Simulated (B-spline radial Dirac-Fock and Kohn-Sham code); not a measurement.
**Core-hole lifetimes of Tm³⁺**

System: the Tm³⁺ ion, [Xe] 4f12, inside a Watson sphere of charge -3 and radius 2 Å (a model of the Madelung potential; inside it an electron's potential energy is raised by 21.6 eV).

Method: independent-particle radiative and Coulomb Auger rates from relativistic LDA hole-state orbitals, with Dirac-Fock energies. Computed with a radial B-spline solver.

Partial widths are in eV. Coster-Kronig decay leaves a hole in the same principal shell; its rates are the weakest part of the model, often 1.5 to 2.5 times too large and more for N holes. Holes without an open Auger channel, or with an unreliable SCF state, are not listed.

```
      hole  radiative   Auger  Coster-Kronig  total  fluorescence yield  lifetime (fs)
    K (1s)       27.9    1.47              0   29.4               0.950         0.0224
   L1 (2s)      0.579    1.82           2.75   5.15               0.113          0.128
L2 (2p1/2)      0.979    2.70          0.646   4.32               0.226          0.152
L3 (2p3/2)      0.891    3.32              0   4.21               0.211          0.156
   M1 (3s)     0.0197   0.851           14.0   14.9             0.00132         0.0442
M2 (3p1/2)     0.0201   0.942           9.29   10.2             0.00196         0.0642
M3 (3p3/2)     0.0207    1.10           7.80   8.91             0.00233         0.0738
M4 (3d3/2)     0.0192    1.34         0.0499   1.41              0.0137          0.468
M5 (3d5/2)     0.0182    1.38              0   1.40              0.0130          0.471
   N1 (4s)   0.000591  0.0757           11.9   12.0            4.94e-05         0.0550
N2 (4p1/2)    0.00108  0.0765           11.0   11.1                   ?              ?
N3 (4p3/2)   0.000719  0.0826           9.02   9.10            7.90e-05         0.0723
N4 (4d3/2)   0.000806  0.0634           5.09   5.15            0.000157          0.128
N5 (4d5/2)   0.000734  0.0722           4.96   5.03            0.000146          0.131
```

Problem. What are the fluorescence yield and the lifetime of the N2 (4p1/2) hole?

Solution. The yield is the radiative width over the total, 9.78e-05, and the lifetime is ħ/Γ = 0.0594 fs.
